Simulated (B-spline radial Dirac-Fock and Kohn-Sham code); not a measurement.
At⁻: M5-N45N45 lines in intermediate coupling

System: the At⁻ ion, configuration [Xe] 4f14 5d10 6s2 6p6.

Input of the calculation (task.json; shells as n, l, electrons):

```json
{"items": [{
  "Z": 85,
  "q": -1,
  "cfg": [[1, 0, 2], [2, 0, 2], [2, 1, 6], [3, 0, 2], [3, 1, 6], [3, 2, 10], [4, 0, 2], [4, 1, 6], [4, 2, 10], [4, 3, 14], [5, 0, 2], [5, 1, 6], [5, 2, 10], [6, 0, 2], [6, 1, 6]],
  "A": 210,
  "rrms": 5.5391,
  "do": ["binding", "quiet", "double"]
}]}
```

Launch: `python xray_run.py task.json out`

Calculated with an atomic code on a B-spline grid, using Dirac-Fock energy differences between relaxed states, corrected for Breit and QED terms. The two-hole levels come from diagonalising the Coulomb interaction among the jj configurations; intensities are independent-particle Coulomb rates. Kinetic energies are from the vacuum level. Correlation and solid-state effects are left out.

| kinetic energy (eV) | J | leading jj holes (weight) | leading LS term (weight) | intensity (%) |
| --- | --- | --- | --- | --- |
| 1680.9 | 0 | N4N4 (0.98) | ¹S0 (0.53) | 0.3 |
| 1691.6 | 2 | N4N4 (0.99) | ³F2 (0.59) | 0.6 |
| 1714.6 | 4 | N4N5 (0.99) | ¹G4 (0.87) | 21.7 |
| 1715.4 | 1 | N4N5 (1.00) | ³P1 (1.00) | 6.3 |
| 1717.3 | 2 | N4N5 (0.99) | ³P2 (0.51) | 9.8 |
| 1721.3 | 3 | N4N5 (1.00) | ³F3 (1.00) | 10.3 |
| 1735.6 | 0 | N5N5 (0.98) | ³P0 (0.53) | 5.4 |
| 1744.0 | 2 | N5N5 (1.00) | ¹D2 (0.49) | 19.0 |
| 1747.8 | 4 | N5N5 (0.99) | ³F4 (0.87) | 26.6 |

The strongest line, by its leading LS label ³F4, lies at 1747.8 eV. The mean weight of the leading component is 0.99 in jj and 0.71 in LS coupling, so jj labels describe these levels better.
